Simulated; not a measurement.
C2H8Cl2HfN2, SMILES `C[NH][Hf]([Cl])([Cl])[NH]C` from Hartree–Fock to CCSD(T)

```xyz
15

C    -0.6680    1.4314    1.3806
N    -1.0673    1.2153    0.0030
Hf   -0.0018    0.4650   -1.5271
Cl   -1.5723   -0.3393   -3.1064
Cl    1.5585    2.0108   -2.4117
N     1.0732   -1.0011   -0.6707
C     0.6684   -1.9597    0.3398
H    -1.3326    0.9180    2.0849
H     0.3403    1.0421    1.5413
H    -0.6517    2.4948    1.6436
H    -2.0147    1.5354   -0.1614
H     2.0273   -1.1618   -0.9720
H     0.6688   -2.9868   -0.0415
H     1.3191   -1.9248    1.2211
H    -0.3475   -1.7393    0.6766
```

Total charge 0; spin multiplicity 1. Correlated methods include outer-core shells of Hf, which these sets cover unevenly. Hf: def2 effective core potential. The geometry is a stationary point of PBE0-D4/def2-TZVP. It is one conformer, not always the lowest. Frozen core, restricted reference.

```
     basis      HF (Eh)  MP2 corr.  CCSD corr.       (T)  CCSD(T) total
  def2-SVP  -1155.57574   -1.11808    -1.18129  -0.03618    -1156.79321
def2-TZVPP  -1156.12235   -1.47848    -1.53572  -0.06617    -1157.72424
def2-QZVPP  -1156.15732   -1.61770           –         –              –
```

Wall-clock times of runs on this molecule (15 atoms): CCSD(T)/def2-SVP single point, 2.6 s; PBE0-D4/def2-QZVPP single point, 4.1 s; CCSD(T)/def2-TZVPP single point, 16 s; PBE0-D4/def2-TZVP vibrational analysis, 3.1 min. They ran on one NVIDIA H100 GPU, with 2 threads of AMD EPYC 7R13. The hosts and some GPUs were shared with other jobs. The program was a development build.
